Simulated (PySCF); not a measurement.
Isomers of C3H14FNSi3.

All values: PBE0/pcSseg-1 (PySCF) at GFN2-xTB geometries, gas phase, one conformer each.

Problem. Rank by LUMO energy, highest first.
A. `[NH2:1][CH2:2][CH2:3][Si:4]([SiH3:5])([SiH3:6])[CH2:7][F:8]` with H–N1–C2–C3 69° and -171°, N1–C2–C3–Si4 58°, C2–C3–Si4–Si5 84°, C3–Si4–C7–F8 -66°
B. `[NH2:1][CH2:2][CH2:3][SiH2:4][Si@@H:5]([F:6])[CH2:7][SiH3:8]` with H–N1–C2–C3 67° and -174°, N1–C2–C3–Si4 42°, C2–C3–Si4–Si5 164°, C3–Si4–Si5–F6 160°, Si4–Si5–C7–Si8 -174°
C. `[CH3:1][NH:2][Si:3]([CH3:4])([CH3:5])[SiH2:6][SiH2:7][F:8]` with C1–N2–Si3–C4 64°, N2–Si3–Si6–Si7 -161°, Si3–Si6–Si7–F8 -19°
D. `[CH3:1][NH:2][C@:3]([CH3:4])([SiH3:5])[SiH2:6][SiH2:7][F:8]` with C1–N2–C3–C4 -56°, N2–C3–Si6–Si7 37°, C3–Si6–Si7–F8 158°

Solution. B (-0.20 eV), A (-0.33 eV), D (-0.62 eV), C (-0.77 eV).

Problem. Rank by the lowest Hirshfeld charge on any atom, lowest value first.
A. `[CH3:1][NH:2][Si:3]([CH3:4])([CH3:5])[SiH2:6][SiH2:7][F:8]` with C1–N2–Si3–C4 64°, N2–Si3–Si6–Si7 -161°, Si3–Si6–Si7–F8 -19°
B. `[NH2:1][CH2:2][CH2:3][Si:4]([SiH3:5])([SiH3:6])[CH2:7][F:8]` with H–N1–C2–C3 69° and -171°, N1–C2–C3–Si4 58°, C2–C3–Si4–Si5 84°, C3–Si4–C7–F8 -66°
C. `[CH3:1][NH:2][C@:3]([CH3:4])([SiH3:5])[SiH2:6][SiH2:7][F:8]` with C1–N2–C3–C4 -56°, N2–C3–Si6–Si7 37°, C3–Si6–Si7–F8 158°

Solution. A (-0.248 e), C (-0.223 e), B (-0.176 e).

Problem. Rank by the highest IAO charge on any atom, highest value first.
A. `[CH3:1][NH:2][Si:3]([CH3:4])([CH3:5])[SiH2:6][SiH2:7][F:8]` with C1–N2–Si3–C4 64°, N2–Si3–Si6–Si7 -161°, Si3–Si6–Si7–F8 -19°
B. `[NH2:1][CH2:2][CH2:3][Si:4]([SiH3:5])([SiH3:6])[CH2:7][F:8]` with H–N1–C2–C3 69° and -171°, N1–C2–C3–Si4 58°, C2–C3–Si4–Si5 84°, C3–Si4–C7–F8 -66°
C. `[CH3:1][NH:2][C@:3]([CH3:4])([SiH3:5])[SiH2:6][SiH2:7][F:8]` with C1–N2–C3–C4 -56°, N2–C3–Si6–Si7 37°, C3–Si6–Si7–F8 158°
D. `[NH2:1][CH2:2][CH2:3][SiH2:4][Si@@H:5]([F:6])[CH2:7][SiH3:8]` with H–N1–C2–C3 67° and -174°, N1–C2–C3–Si4 42°, C2–C3–Si4–Si5 164°, C3–Si4–Si5–F6 160°, Si4–Si5–C7–Si8 -174°

Solution. A (+0.948 e), D (+0.918 e), C (+0.815 e), B (+0.450 e).

All values together:

```
                        SMILES  μ (D)  HOMO (eV)  LUMO (eV)  lowest IAO charge (e)  highest IAO charge (e)  lowest Hirshfeld charge (e)  highest Hirshfeld charge (e)
   CC(C)(N[SiH3])[SiH2][SiH2]F   3.19      -7.00      -0.76             -0.680 (N)             +0.817 (Si)                   -0.238 (N)                   +0.338 (Si)
     NCC[Si]([SiH3])([SiH3])CF   3.49      -7.15      -0.33             -0.546 (N)             +0.450 (Si)                   -0.176 (N)                   +0.209 (Si)
CN[C@](C)([SiH3])[SiH2][SiH2]F   3.57      -6.83      -0.62             -0.555 (F)             +0.815 (Si)                   -0.223 (F)                   +0.331 (Si)
     CN[Si](C)(C)[SiH2][SiH2]F   2.23      -6.56      -0.77             -0.733 (C)             +0.948 (Si)                   -0.248 (N)                   +0.356 (Si)
 C[C@H](N)C[SiH2][SiH2][SiH2]F   2.87      -7.19      -0.71             -0.559 (F)             +0.808 (Si)                   -0.217 (F)                   +0.326 (Si)
    NCC[SiH2][Si@@H](F)C[SiH3]   4.31      -7.15      -0.20             -0.838 (C)             +0.918 (Si)                   -0.253 (C)                   +0.340 (Si)
```

Conformers: `[CH3:1][C:2]([CH3:3])([NH:4][SiH3:5])[SiH2:6][SiH2:7][F:8]` with C1–C2–N4–Si5 178°, C1–C2–Si6–Si7 -69°, C2–Si6–Si7–F8 178°; `[NH2:1][CH2:2][CH2:3][Si:4]([SiH3:5])([SiH3:6])[CH2:7][F:8]` with H–N1–C2–C3 69° and -171°, N1–C2–C3–Si4 58°, C2–C3–Si4–Si5 84°, C3–Si4–C7–F8 -66°; `[CH3:1][NH:2][C@:3]([CH3:4])([SiH3:5])[SiH2:6][SiH2:7][F:8]` with C1–N2–C3–C4 -56°, N2–C3–Si6–Si7 37°, C3–Si6–Si7–F8 158°; `[CH3:1][NH:2][Si:3]([CH3:4])([CH3:5])[SiH2:6][SiH2:7][F:8]` with C1–N2–Si3–C4 64°, N2–Si3–Si6–Si7 -161°, Si3–Si6–Si7–F8 -19°; `[CH3:1][C@H:2]([NH2:3])[CH2:4][SiH2:5][SiH2:6][SiH2:7][F:8]` with C1–C2–N3–H 60° and -58°, C1–C2–C4–Si5 -178°, C2–C4–Si5–Si6 -35°, C4–Si5–Si6–Si7 -63°, Si5–Si6–Si7–F8 15°; `[NH2:1][CH2:2][CH2:3][SiH2:4][Si@@H:5]([F:6])[CH2:7][SiH3:8]` with H–N1–C2–C3 67° and -174°, N1–C2–C3–Si4 42°, C2–C3–Si4–Si5 164°, C3–Si4–Si5–F6 160°, Si4–Si5–C7–Si8 -174°.

Timing: 6 timed runs behind this (PBE0/pcSseg-1 NMR shielding; inputs of 22 atoms) took 51 to 98 s of wall time each (median 63 s), on one thread of Arm Neoverse N1 or Arm Neoverse V1. The hosts were shared with other jobs, which can slow a run.
